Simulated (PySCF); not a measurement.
**Unknown compound**

The spectra below were simulated for a compound C₅H₅NO.

1H NMR (300 MHz, computed): δ 8.51 (d, 1H), 8.36 (s, 1H), 7.45 (m, 1H), 7.39 (m, 1H), 4.29 (br s, 1H).

13C{1H} NMR (computed): δ 159.3, 147.5, 140.5, 129.1, 126.7.

[PySCF 2.14: shielding tensors at PBE0/pcSseg-1 (GIAO); geometry: GFN2-xTB; isolated molecule; non-relativistic Hamiltonian; one conformer]

References, each an isolated molecule treated in the same way: TMS for 1H (σref 31.72), 13C (σref 186.93).

**Question.** Deduce the structure.

**Answer.** 
The formula gives 4 degrees of unsaturation (1 ring in the answer). 5 carbon signals for 5 carbons: no two carbons are equivalent. Carbon types of the structure: 1 × C, 4 × CH, leaving 1 H on heteroatoms. δC 159.3: aromatic carbon bearing oxygen; the electronegative substituent deshields the carbon that carries it. δC 147.5, 140.5: aromatic CH next to a ring nitrogen; the adjacent pyridine-type nitrogen withdraws density from it. δC 129.1, 126.7: aromatic CH; the aromatic region. δH 8.51, 8.36: hydrogen on an aromatic CH next to a ring nitrogen; ring current plus the neighbouring ring nitrogen. δH 7.45, 7.39: hydrogen on an aromatic CH; ring-current deshielding. δH 4.29: hydrogen on a phenol-type oxygen; exchangeable; this is the value without hydrogen bonding to other molecules.

The compound is 3-Hydroxypyridine (SMILES Oc1cccnc1).

The data come from this structure; uniqueness wasn't tested.

OH/NH shifts are gas-phase values; hydrogen bonding in solution moves them, usually downfield. Shifts are as computed. Against solution values, carbons near 30 ppm lie about +3 ppm off and those near 130 ppm about +5 ppm. Of 246 compounds with measured shifts, 49 miss one by over three times the rms of a fit or turn the order of signals round; such compounds aren't used in these exercises. No couplings were computed; multiplicities are counted from neighbouring protons, with m where these are inequivalent, close in shift, in a saturated or five-membered ring or joined by F or P, and br s for small geminal =CH2 splittings.

The PBE0/pcSseg-1 NMR shielding run behind this (12 atoms in its input) took 14 s on one thread (processor not recorded).
